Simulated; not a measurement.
All-electron atom: U31+ in [Kr] 4d10 4f14 5s1. All-electron calculation, scalar-relativistic Kohn-Sham, r2SCAN, spin-unpolarised, spherical densities, finite nucleus; meta-GGA in the generalised Kohn-Sham scheme; Fermi nuclear charge, rms radius 5.8571 fm. Program: a radial shooting solver on a logarithmic mesh with Libxc functionals.

Radial electron density D(r) = 4 pi r^2 rho(r):

r (bohr),D(r) (e/bohr)
0.001637,40.68
0.001875,47.61
0.002148,55.35
0.002461,63.87
0.00282,73.06
0.00323,82.76
0.003731,93.30
0.004274,103.1
0.004897,112.4
0.00561,120.5
0.006428,126.9
0.007364,131.1
0.008437,132.8
0.009666,131.8
0.01107,128.5
0.01279,123.5
0.01465,118.9
0.01679,116.3
0.01923,117.5
0.02204,123.8
0.02525,135.4
0.02892,150.5
0.03314,165.8
0.03796,176.8
0.04384,179.6
0.05023,172.6
0.05755,159.4
0.06593,146.3
0.07554,140.9
0.08654,146.8
0.09915,160.1
0.1136,170.9
0.1301,168.7
0.1503,149.6
0.1722,124.6
0.1973,107.0
0.226,105.0
0.259,113.8
0.2967,119.8
0.3399,111.7
0.3894,89.33
0.4461,60.85
0.5152,34.29
0.5903,17.32
0.6763,7.741
0.7748,3.046
0.8877,1.016
1.017,0.2693
1.165,0.05275
1.335,0.007127
1.529,0.0006207

D(r) has 4 maxima, at r = 0.00857, 0.0425, 0.119, 0.297 bohr, and minima at 0.0173, 0.0755, 0.214 bohr, inside which lie 1.84, 10.89, 30.45 electrons.

Run time: the calculation behind this took 0.12 s (wall time) on one thread (processor not recorded).
